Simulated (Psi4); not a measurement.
C₄H₁₃InO, singlet, geometry from GFN2-xTB (such geometries of metal compounds can be far from the true shape) (core potentials on In); PBE/def2-SV(P) in Psi4.

The Psi4 input:
```
memory 2 GB

molecule mol {
0 1
  In    0.317436    0.390966   -0.176687
  C     2.141979   -0.723437   -0.836554
  H     2.484643   -1.377570   -0.035518
  H     2.949637   -0.035185   -1.081102
  H     1.933455   -1.328166   -1.719240
  C     0.261194    1.479921    1.773621
  H     0.492087    0.785317    2.579831
  H    -0.723023    1.912021    1.950240
  H     0.997615    2.282402    1.791778
  C    -1.343570    0.698712   -1.653150
  H    -2.281559    0.918694   -1.143408
  H    -1.481770   -0.184566   -2.278007
  H    -1.111696    1.537768   -2.307308
  C    -2.027726   -1.767606    1.061075
  O    -0.668845   -1.761872    0.663917
  H    -2.695885   -1.603630    0.212315
  H    -2.146113   -0.948744    1.768105
  H    -2.279374   -2.712211    1.552201
  H    -0.532873   -2.434021   -0.013486
}

set basis def2-sv(p)
set reference rks

energy('pbe')
print_variables()
```

It wrote (shortened):

```
   => Loading Basis Set <=

    Name: DEF2-SV(P)
    Role: ORBITAL
    Keyword: BASIS

    !!!  WARNING: ECP capability is in beta. Please check occupations closely.  !!!

         ---------------------------------------------------------
                                   SCF
               by Justin Turney, Rob Parrish, Andy Simmonett
                          and Daniel G. A. Smith
                              RKS Reference
         ---------------------------------------------------------

  ==> Geometry <==

    Molecular point group: c1
    Full point group: C1

    Geometry (in Angstrom), charge = 0, multiplicity = 1:

       Center              X                  Y                   Z               Mass
    ------------   -----------------  -----------------  -----------------  -----------------
         IN           0.266760162431     0.340024672500    -0.154518137920   114.903878776000
         C            2.091303162431    -0.774378327500    -0.814385137920    12.000000000000
         H            2.433967162431    -1.428511327500    -0.013349137920     1.007825032230
         H            2.898961162431    -0.086126327500    -1.058933137920     1.007825032230
         H            1.882779162431    -1.379107327500    -1.697071137920     1.007825032230
         C            0.210518162431     1.428979672500     1.795789862080    12.000000000000
         H            0.441411162431     0.734375672500     2.601999862080     1.007825032230
         H           -0.773698837569     1.861079672500     1.972408862080     1.007825032230
         H            0.946939162431     2.231460672500     1.813946862080     1.007825032230
         C           -1.394245837569     0.647770672500    -1.630981137920    12.000000000000
         H           -2.332234837569     0.867752672500    -1.121239137920     1.007825032230
         H           -1.532445837569    -0.235507327500    -2.255838137920     1.007825032230
         H           -1.162371837569     1.486826672500    -2.285139137920     1.007825032230
         C           -2.078401837569    -1.818547327500     1.083243862080    12.000000000000
         O           -0.719520837569    -1.812813327500     0.686085862080    15.994914619570
         H           -2.746560837569    -1.654571327500     0.234483862080     1.007825032230
         H           -2.196788837569    -0.999685327500     1.790273862080     1.007825032230
         H           -2.330049837569    -2.763152327500     1.574369862080     1.007825032230
         H           -0.583548837569    -2.484962327500     0.008682862080     1.007825032230

  Running in c1 symmetry.

  Rotational constants: A =      0.06676  B =      0.04490  C =      0.04382 [cm^-1]
  Rotational constants: A =   2001.44670  B =   1346.08467  C =   1313.59364 [MHz]
  Nuclear repulsion =  358.952634101484136

  Charge       = 0
  Multiplicity = 1
  Electrons    = 66
  Nalpha       = 33
  Nbeta        = 33

  ==> Algorithm <==

  SCF Algorithm Type is DF.
  DIIS enabled.
  MOM disabled.
  Fractional occupation disabled.
  Guess Type is SAD.
  Energy threshold   = 1.00e-06
  Density threshold  = 1.00e-06
  Integral threshold = 1.00e-12

  ==> Primary Basis <==

  Basis Set: DEF2-SV(P)
    Blend: DEF2-SV(P)
    Number of shells: 66
    Number of basis functions: 122
    Number of Cartesian functions: 129
    Spherical Harmonics?: true
    Max angular momentum: 2

  Core potential: DEF2-SV(P)
    Number of shells: 4
    Number of ECP primitives: 18
    Number of ECP core electrons: 28
    Max angular momentum: 3

  ==> DFT Potential <==

   => LibXC <=

    Version 7.1.2
    S. Lehtola, C. Steigemann, M. J. T. Oliveira, and M. A. L. Marques,  SoftwareX 7, 1–5 (2018) (10.1016/j.softx.2017.11.002)

   => Composite Functional: PBE <=

    PBE GGA Exchange-Correlation Functional

    J.P. Perdew et. al., Phys. Rev. Lett., 77(18), 3865-3868, 1996

    Deriv               =              1
    GGA                 =           TRUE
    Meta                =          FALSE

    Exchange Hybrid     =          FALSE
    MP2 Hybrid          =          FALSE

   => Exchange Functionals <=

    1.0000     XC_GGA_X_PBE

   => Correlation Functionals <=

    1.0000     XC_GGA_C_PBE

   => LibXC Density Thresholds  <==

    XC_GGA_C_PBE:  1.00E-12
    XC_GGA_X_PBE:  1.00E-15

   => Molecular Quadrature <=

    Radial Scheme          =       TREUTLER
    Pruning Scheme         =           NONE
    Nuclear Scheme         =       TREUTLER

    Blocking Scheme        =         OCTREE
    BS radius alpha        =              1
    Pruning alpha          =              1
    Radial Points          =             75
    Spherical Points       =            302
    Total Points           =         405598
    Total Blocks           =           2982
    Max Points             =            256
    Max Functions          =            119
    Weights Tolerance      =       1.00E-15

   => Loading Basis Set <=

    Name: (DEF2-SV(P) AUX)
    Role: JKFIT
    Keyword: DF_BASIS_SCF

  ==> Integral Setup <==

  SCF_SUBTYPE=INCORE selected. In-core MEM_DF algorithm will be used.
  Using in-core AOs.

  ==> MemDFJK: Density-Fitted J/K Matrices <==

    J tasked:                   Yes
    K tasked:                    No
    wK tasked:                   No
    Algorithm:                 Core
    Schwarz Cutoff:           1E-12
    Mask sparsity (%):       2.0693
    Fitting Condition:        1E-10

   => Auxiliary Basis Set <=

  Basis Set: (DEF2-SV(P) AUX)
    Blend: DEF2-UNIVERSAL-JKFIT
    Number of shells: 249
    Number of basis functions: 829
    Number of Cartesian functions: 1018
    Spherical Harmonics?: true
    Max angular momentum: 5

  Minimum eigenvalue in the overlap matrix is 1.1002700426E-02.
  Reciprocal condition number of the overlap matrix is 1.9985223970E-03.
    Using symmetric orthogonalization.

  ==> Pre-Iterations <==

  SCF Guess: Superposition of Atomic Densities via on-the-fly atomic UHF (no occupation information).

   -------------------------
    Irrep   Nso     Nmo
   -------------------------
     A        122     122
   -------------------------
    Total     122     122
   -------------------------

  ==> Iterations <==

                           Total Energy        Delta E     RMS |[F,P]|

   @DF-RKS iter SAD:  -423.22123573979184   -4.23221e+02   0.00000e+00
   @DF-RKS iter   1:  -423.86000795403697   -6.38772e-01   1.22344e-02 DIIS/ADIIS
   @DF-RKS iter   2:  -422.39302930305422    1.46698e+00   1.65287e-02 DIIS/ADIIS
   @DF-RKS iter   3:  -425.01498955837366   -2.62196e+00   1.85856e-03 DIIS/ADIIS
   @DF-RKS iter   4:  -425.02004578744396   -5.05623e-03   1.60255e-03 DIIS/ADIIS
   @DF-RKS iter   5:  -425.03536754222512   -1.53218e-02   2.57474e-04 DIIS/ADIIS
   @DF-RKS iter   6:  -425.03577438727388   -4.06845e-04   5.10811e-05 DIIS
   @DF-RKS iter   7:  -425.03579584062379   -2.14533e-05   1.67091e-05 DIIS
   @DF-RKS iter   8:  -425.03579770110997   -1.86049e-06   7.81577e-06 DIIS
   @DF-RKS iter   9:  -425.03579822557208   -5.24462e-07   1.84769e-06 DIIS
   @DF-RKS iter  10:  -425.03579825483610   -2.92640e-08   3.98129e-07 DIIS
  Energy and wave function converged.

  ==> Post-Iterations <==

   Electrons on quadrature grid:
      Ntotal   =   65.9999463502 ; deviation = -5.365e-05

    Orbital Energies [Eh]
    ---------------------

    Doubly Occupied:

[...]
    Virtual:

[...]
    Final Occupation by Irrep:
              A
    DOCC [    33 ]
    NA   [    33 ]
    NB   [    33 ]

  @DF-RKS Final Energy:  -425.03579825483610

   => Energetics <=

    Nuclear Repulsion Energy =            358.9526341014841364
    One-Electron Energy =               -1366.6326652306152027
    Two-Electron Energy =                 634.1033714067091296
    DFT Exchange-Correlation Energy =     -51.4591385324141655
    Empirical Dispersion Energy =           0.0000000000000000
    VV10 Nonlocal Energy =                  0.0000000000000000
    Total Energy =                       -425.0357982548360951

Computation Completed

Properties will be evaluated at   0.000000,   0.000000,   0.000000 [a0]

Properties computed using the SCF density matrix

 Multipole Moments:

 ------------------------------------------------------------------------------------
     Multipole            Electronic (a.u.)      Nuclear  (a.u.)        Total (a.u.)
 ------------------------------------------------------------------------------------

 L = 1.  Multiply by 2.5417464519 to convert [e a0] to [Debye]
 Dipole X            :         22.3395681          -23.1166479           -0.7770798
 Dipole Y            :         26.0091442          -27.0404098           -1.0312656
 Dipole Z            :        -12.0038637           12.1139134            0.1100497
 Magnitude           :                                                    1.2959447

 ------------------------------------------------------------------------------------

  Variable Map:
  ----------------------------------------------------------------------------
[...]
  Array Variable Map:
  ----------------------------------------------------------------------------
[...]
[...]
```
